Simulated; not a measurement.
Species: Cn I. Configuration: [Rn] 5f14 6d10 7s2 (a chosen configuration; the ground configuration is not known). All-electron calculation, scalar-relativistic Kohn-Sham, PBE, spin-polarised, spherical densities, finite nucleus; Fermi nuclear charge, rms radius 6.07 fm (estimated from 0.836 A^(1/3) + 0.57 fm); hard spherical wall at 5 bohr. Program: a radial shooting solver on a logarithmic mesh with Libxc functionals.

Normalised radial functions P(r) = r R(r), r in bohr:

r	6p	7s	6d
0.0008099	0.0045	0.0487	0.0000
0.0009354	0.0056	0.0519	0.0000
0.001089	0.0070	0.0554	0.0000
0.001258	0.0087	0.0586	0.0001
0.001464	0.0109	0.0618	0.0001
0.001691	0.0135	0.0646	0.0001
0.001968	0.0169	0.0671	0.0002
0.002273	0.0209	0.0690	0.0002
0.002646	0.0261	0.0701	0.0003
0.003056	0.0321	0.0703	0.0005
0.003558	0.0398	0.0691	0.0007
0.004109	0.0487	0.0665	0.0010
0.004784	0.0599	0.0617	0.0015
0.005524	0.0725	0.0551	0.0022
0.006431	0.0881	0.0455	0.0032
0.007428	0.1051	0.0338	0.0046
0.008647	0.1254	0.0186	0.0067
0.009986	0.1464	0.0016	0.0094
0.01163	0.1698	-0.0185	0.0135
0.01343	0.1918	-0.0388	0.0189
0.01563	0.2131	-0.0600	0.0265
0.01805	0.2287	-0.0781	0.0363
0.02101	0.2369	-0.0924	0.0498
0.02427	0.2327	-0.0986	0.0660
0.02825	0.2111	-0.0944	0.0873
0.03263	0.1707	-0.0779	0.1110
0.03799	0.1048	-0.0466	0.1391
0.04387	0.0214	-0.0051	0.1664
0.05107	-0.0822	0.0458	0.1923
0.05898	-0.1827	0.0924	0.2091
0.06866	-0.2715	0.1278	0.2115
0.0793	-0.3164	0.1362	0.1925
0.09231	-0.2992	0.1093	0.1440
0.1066	-0.2093	0.0490	0.0694
0.1241	-0.0431	-0.0397	-0.0336
0.1433	0.1514	-0.1240	-0.1398
0.1669	0.3380	-0.1800	-0.2360
0.1927	0.4323	-0.1744	-0.2845
0.2243	0.3889	-0.0956	-0.2645
0.2591	0.1997	0.0306	-0.1685
0.3016	-0.1087	0.1696	0.0004
0.3483	-0.4072	0.2492	0.1864
0.4055	-0.6028	0.2298	0.3511
0.4683	-0.5848	0.1059	0.4221
0.5452	-0.3292	-0.0937	0.3702
0.6297	0.0739	-0.2749	0.2017
0.733	0.5409	-0.3773	-0.0638
0.8466	0.8987	-0.3453	-0.3417
0.9855	1.0989	-0.1765	-0.6009
1.138	1.1025	0.0684	-0.7715
1.325	0.9517	0.3478	-0.8531
1.53	0.7317	0.5713	-0.8425
1.781	0.4910	0.7212	-0.7618
2.057	0.3006	0.7687	-0.6464
2.395	0.1584	0.7284	-0.5090
2.766	0.0762	0.6258	-0.3813
3.22	0.0305	0.4771	-0.2603
3.719	0.0109	0.3221	-0.1630
4.329	0.0029	0.1580	-0.0763
5	0.0000	0.0000	0.0000

6p: eigenvalue -59.609 eV, 4 radial nodes at r = 0.0453, 0.128, 0.287, 0.615 bohr, <r> = 1.17 bohr, 90 % of the charge inside 1.67 bohr. 7s: eigenvalue -7.847 eV, 6 radial nodes at r = 0.0101, 0.0446, 0.116, 0.251, 0.509, 1.10 bohr, <r> = 2.32 bohr, 90 % of the charge inside 3.32 bohr. 6d: eigenvalue -6.713 eV, 3 radial nodes at r = 0.118, 0.302, 0.709 bohr, <r> = 1.73 bohr, 90 % of the charge inside 2.63 bohr.

Time and hardware: the calculation behind this took 0.34 s (wall time) on one thread (processor not recorded).
